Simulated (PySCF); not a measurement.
One of the candidates below gave these computed data.

All candidates are C5H9NO.

- Rotational structure: rotational constants A, B, C: 4.573, 1.589, 1.586 GHz [PBE0-D3(BJ)/def2-SVP]
- Polarisability: 70.9 au [CAM-B3LYP/def2-SVPD]
- Dipole: 3.37 D [CAM-B3LYP/def2-SVPD]
- UV, first state: lowest singlet excitation: 6.45 eV (192 nm, f = 0.001) [TDDFT CAM-B3LYP/def2-SVPD]
- UV, strongest line: among the 6 lowest singlet transitions: S6 at 8.56 eV (145 nm, f = 0.027) [TDDFT CAM-B3LYP/def2-SVPD]

Gas-phase values; electronic properties from PySCF, density fitting. Levels stand in brackets. Isolated species at its PBE0-D3(BJ)/def2-SVP geometry, gas phase.

Question: Which candidate is it?
A. `CC(=O)N=C(C)C`
B. `CC(C)(C)N=C=O`
C. `CC(C)=CC(N)=O`

Answer: B. It is `CC(C)(C)N=C=O`. Numbering: `[CH3:1][C:2]([CH3:3])([CH3:4])[N:5]=[C:6]=[O:7]`. Its formula, C5H9NO, gives 2 degrees of unsaturation: 0 rings and 2 π bonds in the structure found. The optimised geometry has point group Cs and is an asymmetric top.

The others, at the same levels:
- `CC(=O)N=C(C)C` fails: its computed lowest singlet excitation is 4.70 eV (264 nm, f = 0.005) (against 6.45 eV), strongest line among the 6 lowest singlet transitions is S5 at 7.23 eV (172 nm, f = 0.149) (against S6 at 8.56 eV) and static isotropic polarisability is 73.1 au (against 70.9 au).
- `CC(C)=CC(N)=O` fails: its computed lowest singlet excitation is 4.92 eV (252 nm, f = 0.000) (against 6.45 eV), strongest line among the 6 lowest singlet transitions is S2 at 6.07 eV (204 nm, f = 0.468) (against S6 at 8.56 eV) and static isotropic polarisability is 76.1 au (against 70.9 au).

Each candidate is one conformer, not necessarily the lowest. The conformers computed, where there is a choice (atom-mapped SMILES and torsion angles):
- `[CH3:1][C:2]([CH3:3])([CH3:4])[N:5]=[C:6]=[O:7]`: C1–C2–N5–C6 -59°
- `[CH3:1][C:2](=[O:3])[N:4]=[C:5]([CH3:6])[CH3:7]`: C1–C2–N4–C5 117°
- `[CH3:1][C:2]([CH3:3])=[CH:4][C:5]([NH2:6])=[O:7]`: C2–C4–C5–N6 179°, H–N6–C5–C4 2°, H–N6–C5–C4 179°

Wall time of the runs with 16 atoms in the input: TDDFT CAM-B3LYP/def2-SVPD (3 runs), 31 to 42 s each; PBE0-D3(BJ)/def2-SVP geometry optimisation, 40 s. They ran on one thread of various Arm Neoverse and Intel Xeon processors. This isn't a like-for-like benchmark. The hosts were shared, so the times are rough.
